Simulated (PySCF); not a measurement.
NMR parameters of SnEt2(vinyl)2

SnEt2(vinyl)2, C8H16Sn, point group C1.

Geometry:
| atom | x (Å) | y (Å) | z (Å) |
| --- | --- | --- | --- |
| Sn1 | -0.123 | 0.020 | -0.118 |
| C2 | -0.154 | 0.017 | 2.048 |
| C3 | 0.386 | -1.275 | 2.645 |
| H4 | -1.196 | 0.194 | 2.361 |
| H5 | 0.427 | 0.888 | 2.393 |
| H6 | 0.357 | -1.264 | 3.748 |
| H7 | -0.196 | -2.150 | 2.314 |
| H8 | 1.434 | -1.455 | 2.355 |
| C9 | 1.939 | -0.006 | -0.780 |
| C10 | 2.699 | 1.266 | -0.428 |
| H11 | 1.935 | -0.178 | -1.869 |
| H12 | 2.415 | -0.890 | -0.325 |
| H13 | 3.747 | 1.229 | -0.771 |
| H14 | 2.240 | 2.156 | -0.889 |
| H15 | 2.723 | 1.442 | 0.660 |
| C16 | -1.136 | 1.753 | -0.875 |
| C17 | -1.891 | 1.742 | -1.978 |
| H18 | -1.026 | 2.702 | -0.333 |
| H19 | -2.048 | 0.829 | -2.565 |
| H20 | -2.393 | 2.644 | -2.351 |
| C21 | -1.144 | -1.716 | -0.862 |
| C22 | -2.466 | -1.774 | -1.049 |
| H23 | -0.550 | -2.610 | -1.094 |
| H24 | -3.125 | -0.922 | -0.845 |
| H25 | -2.963 | -2.680 | -1.420 |

GIAO calculations in PySCF 2.14.0 with density-fitted response routines on the PBE0-D3(BJ)/def2-SVP structure: isolated species, scalar relativity only through the core potential, equivalent atoms averaged; basis pcSseg-1 (def2-TZVP on Sn).

Task: Give the isotropic shieldings (ppm) with B3LYP, PBE0.

Result: 
| atoms | environment | B3LYP | PBE0 |
| --- | --- | --- | --- |
| C16/C21 | carbon bonded to C, Sn, H | 32.2 | 38.8 |
| C17/C22 | carbon bonded to C, 2 H | 35.2 | 39.3 |
| C3/C10 | carbon bonded to C, 3 H | 166.6 | 172.5 |
| C2/C9 | carbon bonded to C, Sn, 2 H | 171.9 | 178.7 |
| H18/H23 | hydrogen on a carbon bonded to C, Sn | 24.90 | 24.70 |
| H19/H20/H24/H25 | hydrogen on a carbon bonded to C | 25.13 | 24.89 |
| H6/H7/H8/H13/H14/H15 | hydrogen on a carbon bonded to C | 30.13 | 30.06 |
| H4/H5/H11/H12 | hydrogen on a carbon bonded to C, Sn | 30.53 | 30.45 |
| HOMO–LUMO gap (eV) | – | 6.38 | 6.79 |

Task: And the chemical shifts, against references computed in the same way?

Result: 
```csv
atoms,"nucleus, reference",B3LYP,PBE0
C16/C21,"¹³C, TMS",147.0,145.6
C17/C22,"¹³C, TMS",144.0,145.1
C3/C10,"¹³C, TMS",12.6,11.9
C2/C9,"¹³C, TMS",7.4,5.7
H18/H23,"¹H, TMS",6.49,6.57
H19/H20/H24/H25,"¹H, TMS",6.25,6.38
H6/H7/H8/H13/H14/H15,"¹H, TMS",1.25,1.21
H4/H5/H11/H12,"¹H, TMS",0.85,0.81
```

Task: Which part of the shielding of C16/C21 depends on the functional?

Result: Diamagnetic: B3LYP 261, PBE0 261 ppm; paramagnetic: B3LYP -229, PBE0 -222 ppm. The diamagnetic part, set mainly by inner electrons, hardly moves; the paramagnetic part goes with low-lying magnetically allowed excitations and carries the spread.

Sn is described by an effective core potential, so it has no shielding of its own here; spin–orbit effects on the atoms bonded to it, which can be large, are absent, and the values of these neighbours are rough.

Wall time of the runs with 25 atoms in the input: B3LYP/pcSseg-1 Sn:def2-TZVP NMR shielding, 1.9 min; PBE0/pcSseg-1 Sn:def2-TZVP NMR shielding, 3 min. They ran on one thread of AMD EPYC. The times give a sense of scale, and aren't a controlled comparison. The hosts were shared, so the times are rough.
